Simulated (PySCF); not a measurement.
A side-by-side comparison of computed properties.

First species: Cu(hfac)(C2H4), C7H5CuF6O2 (singlet state).
SMILES: `FC(F)(F)C1=CC(=[O]->[Cu]2(<-[CH2]=[CH2]->2)[O]1)C(F)(F)F`

Second species: C₅H₁₀SSi.
SMILES: `C/C=C\C=C/S[SiH3]`

Levels: CAM-B3LYP/def2-SVPD for HOMO energy, LUMO energy, HOMO–LUMO gap and static isotropic polarisability; TDDFT CAM-B3LYP/def2-SVPD for lowest singlet excitation; TDA CAM-B3LYP/def2-SVPD for lowest triplet excitation (Tamm–Dancoff). Geometries: PBE0-D3(BJ)/def2-SVP. All species are isolated and taken at one optimised geometry, non-relativistic unless stated; the electronic structure was computed with PySCF and density fitting.

Dipoles, sizes and rotational constants follow the conformer. The torsions of the flexible species, by atom-mapped SMILES:
- `[CH3:1]/[CH:2]=[CH:3]\[CH:4]=[CH:5]/[S:6][SiH3:7]`: C2–C3–C4–C5 180°, C4–C5–S6–Si7 180°

(1) Which has the higher LUMO energy?

(2) Which has the higher S1 energy?

(3) Which has the higher HOMO energy?

(4) Which of the two has the higher HOMO–LUMO gap, and by how much?

(5) Which of the two has the higher static isotropic polarisability, and by how much?

## Answers

(1) The second: 0.10 eV against -1.31 eV, a difference of 1.41 eV.

(2) The second: 4.84 eV against 3.95 eV, a difference of 0.89 eV.

(3) The second: -7.18 eV against -8.80 eV, a difference of 1.62 eV.

(4) The first: 7.49 eV against 7.28 eV, a difference of 0.21 eV.

(5) The second: 125.0 au against 117.4 au, a difference of 7.6 au.

On the first: In wavenumbers S1 is 31800 cm⁻¹ (1 eV = 8065.54 cm⁻¹). S1 lies 3.54 eV below the HOMO–LUMO gap; its leading configuration is HOMO−1→LUMO, weight 0.94.

On the second: No computed singlet falls in the visible range (750 to 380 nm, 1.65 to 3.26 eV); S1 lies 1.58 eV above its blue end. S1 lies 2.44 eV below the HOMO–LUMO gap; its leading configuration is HOMO→LUMO, weight 0.97.

Of two timed runs behind this (TDDFT CAM-B3LYP/def2-SVPD; inputs of 17 to 21 atoms), the shorter took 2 min of wall time and the longer 3.4 min, on 1 to 2 threads of Arm Neoverse V1 or Intel Xeon 6975P-C. The hosts were shared with other jobs.
